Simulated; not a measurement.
Ru6+, configuration [Ar] 3d10 4s1 4p6 4d3 (not the ground configuration).

Calculated with a radial shooting solver on a logarithmic mesh with Libxc functionals: scalar-relativistic Kohn-Sham, r2SCAN, spin-polarised, spherical densities, finite nucleus; open shells are filled with parallel spins first (spin-orbit coupling, left out, can overturn this in heavy ions); meta-GGA in the generalised Kohn-Sham scheme; Fermi nuclear charge, rms radius 4.4809 fm.

Energy parts (hartree):
| part | energy |
|---|---|
| total | -4519.89286 |
| kinetic | 4674.47514 |
| electron-nucleus | -10772.41791 |
| Hartree | 1708.86898 |
| exchange-correlation | -130.81906 |

Orbitals (lengths in bohr, moments of r in powers of bohr):
orbital  occ.  eigenvalue (hartree)      <r>
1s up       1             -811.4296  0.03344
1s down     1             -811.4203  0.03344
2s up       1             -120.1978   0.1456
2s down     1             -120.1563   0.1456
2p up       3             -107.9231   0.1270
2p down     3             -107.8897   0.1269
3s up       1             -24.24658   0.4013
3s down     1             -24.22437   0.4013
3p up       3             -20.17841   0.4018
3p down     3             -20.15083   0.4017
3d up       5             -13.65946   0.3832
3d down     5             -13.61618   0.3828
4s up       1              -6.22245   0.9847
4s down     0              -5.99700   0.9856
4p up       3              -5.02648    1.059
4p down     3              -4.80332    1.061
4d up       3              -3.22703    1.239
4d down     0              -3.01011    1.249

The highest occupied level is 4d up at -87.812 eV. The configuration is held as typed, so some empty levels lie below it. The electron density at the nucleus is 1.123e+05 e/bohr^3 (large components only). The density falls to 0.001 e/bohr^3 at r = 2.68 bohr.

Cost: the run behind this took 0.12 s on one thread (processor not recorded).
